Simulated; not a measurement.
Compare A (`C[CH]([AlH2])BF`) with its isomer B (`FBC[CH2][AlH2]`).

Gas-phase electronic energies from the program, PBE0-D4/def2-TZVP geometries. CBS: MP2 limit from def2 TZ/QZ plus the TZ coupled-cluster correction, frozen cores. Functionals use def2-TZVPP. B3LYP here is the variant with VWN-RPA as its local correlation; programs differ in this. Each species was taken in one conformer, which may not be the lowest.

A:

Z-matrix (Å, degrees):
```
C
C 1 1.528
H 1 1.094 2 111.2
H 1 1.092 2 110.7 3 -118.8
H 1 1.093 2 113.2 3 120.9
Al 2 1.982 1 112.3 3 -163.1
B 2 1.523 1 119.2 3 73.5
H 2 1.104 1 113.6 3 -56.0
H 6 1.585 2 120.6 1 170.3
H 6 1.586 2 117.7 1 -5.1
F 7 1.338 2 120.4 1 20.3
H 7 1.203 2 123.5 1 -163.7
```

B:

Z-matrix (Å, degrees):
```
C
B 1 1.548
C 1 1.579 2 97.9
H 1 1.094 2 113.3 3 116.8
H 1 1.096 2 113.0 3 -117.7
F 2 1.329 1 119.9 3 92.4
H 2 1.200 1 122.7 3 -81.5
Al 3 1.944 1 95.1 2 -177.8
H 3 1.092 1 110.7 2 -58.5
H 3 1.092 1 110.6 2 62.4
H 8 1.587 3 118.5 1 -82.7
H 8 1.587 3 119.4 1 87.3
```

(1) Which is lower in electronic energy at CCSD(T)/CBS, and by how much? (Estimate.)

(2) Give E(B) − E(A) in kcal/mol with HF/def2-TZVPP, PBE0-D4, MP2/def2-TZVPP, r2SCAN-D4, B3LYP-D4, B2PLYP, CCSD(T)/def2-TZVPP. (Best estimate.)

Largest T1 diagnostic: 0.012.

## Answers

(1) The program gave: A, by 7.6 kcal/mol.

(2) The calculation gave: HF/def2-TZVPP 8.1, PBE0-D4 7.8, MP2/def2-TZVPP 7.4, r2SCAN-D4 7.4, B3LYP-D4 8.0, B2PLYP 7.7, CCSD(T)/def2-TZVPP 7.5. None reverses the order clearly.

Wall times of runs on species here (12 atoms): PBE0-D4/def2-TZVPP single point (2 runs), 2.3 to 3.2 s each; B3LYP-D4/def2-TZVPP single point (2 runs), 3.5 to 5 s each; r2SCAN-D4/def2-TZVPP single point (2 runs), 3.4 to 5.5 s each; PBE0-D4/def2-TZVP relaxation (2 runs), 33 to 57 s each; CCSD(T)/def2-TZVPP single point (2 runs), 93 s to 3 min each. They ran on 4 threads of AMD EPYC 7R13 or Arm Neoverse V1. The hosts were shared, so the times are rough. The program was a development build.
